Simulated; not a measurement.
All-electron atom: Rg I in [Rn] 5f14 6d9 7s1 7p1 (a chosen configuration; the ground configuration is not known). Calculated with a radial shooting solver on a logarithmic mesh with Libxc functionals: Dirac Kohn-Sham, OLYP, spin-unpolarised, spherical densities, point nucleus; open shells fill j = l - 1/2 first.

Unscreened Slater integrals over Kohn-Sham orbitals (cm^-1). Large and small components are both included. Empty in this configuration: 7p3/2.

\begin{tabular}{lr}
integral & value \\ \hline
F0(7p1/2,7p1/2) & 58621 \\
F0(7p1/2,6d5/2) & 71681 \\
G3(7p1/2,6d5/2) & 15777 \\
F0(7p1/2,7s1/2) & 66958 \\
G1(7p1/2,7s1/2) & 41278 \\
F0(7p1/2,6d3/2) & 72802 \\
G1(7p1/2,6d3/2) & 19235 \\
F0(7p1/2,7p3/2) & 42575 \\
G2(7p1/2,7p3/2) & 16213 \\
F0(6d5/2,6d5/2) & 107080 \\
F2(6d5/2,6d5/2) & 55885 \\
F4(6d5/2,6d5/2) & 37047 \\
F0(6d5/2,7s1/2) & 89533 \\
G2(6d5/2,7s1/2) & 33942 \\
F0(6d5/2,6d3/2) & 111460 \\
F2(6d5/2,6d3/2) & 58148 \\
G2(6d5/2,6d3/2) & 57801 \\
G4(6d5/2,6d3/2) & 38443 \\
F0(6d5/2,7p3/2) & 46517 \\
F2(6d5/2,7p3/2) & 11436 \\
G1(6d5/2,7p3/2) & 5332.4 \\
G3(6d5/2,7p3/2) & 3869.5 \\
F0(7s1/2,7s1/2) & 80185 \\
F0(7s1/2,6d3/2) & 91760 \\
G2(7s1/2,6d3/2) & 30244 \\
F0(7s1/2,7p3/2) & 45359 \\
G1(7s1/2,7p3/2) & 13334 \\
F0(6d3/2,6d3/2) & 116460 \\
F2(6d3/2,6d3/2) & 61273 \\
F0(6d3/2,7p3/2) & 46803 \\
F2(6d3/2,7p3/2) & 10336 \\
G1(6d3/2,7p3/2) & 3754.9 \\
G3(6d3/2,7p3/2) & 2929.3 \\
F0(7p3/2,7p3/2) & 35187 \\
F2(7p3/2,7p3/2) & 17365 \\
\end{tabular}

Run time: the calculation behind this took 0.35 s on one thread (processor not recorded).
